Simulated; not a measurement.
Two members of one family (AlMe3 adduct), computed with an electronic-structure code in the gas phase. Binding counts from free atoms in the multiplicity of their measured ground term, without zero-point energy. A dash marks a value that wasn't run or was left out as unsound. The structures are stationary points that may keep the symmetry of their start. Remarks come from the PBE and PBE0 runs and from stability tests at other levels; not every state was tested. HOMO above LUMO (over both spins in singlets and doublets, within one spin in higher multiplets; at PBE or PBE0), or a gap under 0.15 eV within one spin, warns that the state may not be the lowest or that an electron is smeared out.

First: Al(SeMe2)Me3 (singlet, charge 0, PBE-D4/def2-SVP geometry).

```xyz
22

Al   -0.5818    0.6921    0.6645
Se    0.6176   -1.6118    0.1294
C     2.3446   -0.9346   -0.5009
C    -0.1885   -1.9657   -1.6206
H     2.1800   -0.0911   -1.1967
H     2.9121   -1.7512   -0.9844
H     2.8879   -0.5774    0.3936
H    -0.1943   -1.0380   -2.2225
H     0.3702   -2.7709   -2.1332
H    -1.2277   -2.2901   -1.4273
C    -0.0441    1.7899   -0.9142
H    -0.5913    2.7603   -0.8796
H    -0.2976    1.3400   -1.8990
H     1.0361    2.0524   -0.9323
C     0.3184    1.0932    2.3946
H    -0.0543    2.0591    2.8031
H     1.4211    1.2062    2.3032
H     0.1241    0.3271    3.1766
C    -2.4556    0.0173    0.7009
H    -3.1464    0.8389    0.9937
H    -2.6159   -0.7989    1.4381
H    -2.8147   -0.3469   -0.2868
```

```tsv
level	HOMO (eV)	LUMO (eV)	gap (eV)	vertical triplet (eV)	binding per atom (eV)
PBE-D4/def2-SVP	-5.56	-1.06	4.50	–	3.79
PBE-D4/def2-TZVP	-5.68	-1.28	4.40	–	3.78
r2SCAN-D4/def2-TZVP	-5.93	-1.05	4.88	4.89	3.74
PBE0-D4/def2-SVP	-6.87	-0.15	6.72	–	3.76
PBE0-D4/def2-TZVP	-6.93	-0.37	6.56	5.01	3.74
```

Remarks: gap within one spin near zero at PBE or PBE0 (triplet), HOMO above LUMO (triplet).

Second: Al(SMe2)Me3 (singlet, charge 0, PBE-D4/def2-SVP geometry).

```
atom   x (Å)   y (Å)   z (Å)
 Al1  -0.169  -1.003   0.371
  S2  -0.599   1.002  -1.107
  C3   1.054   1.342  -1.790
  C4  -0.751   2.345   0.110
  H5   1.813   1.355  -0.984
  H6   1.045   2.301  -2.341
  H7   1.280   0.516  -2.491
  H8   0.074   2.300   0.847
  H9  -0.763   3.324  -0.407
 H10  -1.714   2.189   0.630
 C11   1.494  -0.436   1.319
 H12   1.733  -1.180   2.113
 H13   1.414   0.543   1.844
 H14   2.391  -0.392   0.665
 C15   0.025  -2.373  -1.059
 H16   0.222  -3.372  -0.609
 H17   0.873  -2.176  -1.750
 H18  -0.891  -2.485  -1.677
 C19  -1.868  -0.943   1.407
 H20  -1.939  -1.834   2.070
 H21  -2.774  -0.965   0.763
 H22  -1.950  -0.058   2.075
```

Problem. Estimate the same table for the second.

Solution. 
```
              level  HOMO (eV)  LUMO (eV)  gap (eV)  vertical triplet (eV)  binding per atom (eV)
    PBE-D4/def2-SVP      -5.55      -0.52      5.03                      –                   3.83
   PBE-D4/def2-TZVP      -5.67      -0.92      4.75                   5.22                   3.81
r2SCAN-D4/def2-TZVP      -5.92      -0.65      5.27                   5.41                   3.78
   PBE0-D4/def2-SVP      -6.86       0.48      7.34                      –                   3.80
  PBE0-D4/def2-TZVP      -6.92       0.06      6.98                   5.58                   3.78
```

Remarks: gap within one spin near zero at PBE or PBE0 (triplet).

Wall times with 22 atoms in the input: PBE-D4/def2-TZVP single point (3 runs), 1.9 to 17 s each; PBE-D4/def2-SVP single point (2 runs), 2.8 to 14 s each; PBE0-D4/def2-SVP single point (2 runs), 3.2 to 16 s each; r2SCAN-D4/def2-TZVP single point (4 runs), 3.4 to 15 s each; PBE0-D4/def2-TZVP single point (6 runs), 2 to 18 s each; PBE-D4/def2-SVP relaxation (2 runs), 15 to 39 s each. They ran on one NVIDIA H100 GPU, with 2 threads of AMD EPYC 7R13. Launch command of the longest: `dft run in.yaml --threads 2 --pin off --events-out ev --progress --plain --max-ram 32768MiB --backend cuda --devices 0, --max-vram 18GiB`. Each time covers all that its run computed. The hosts and some GPUs were shared, so the times are rough. The program was a development build.
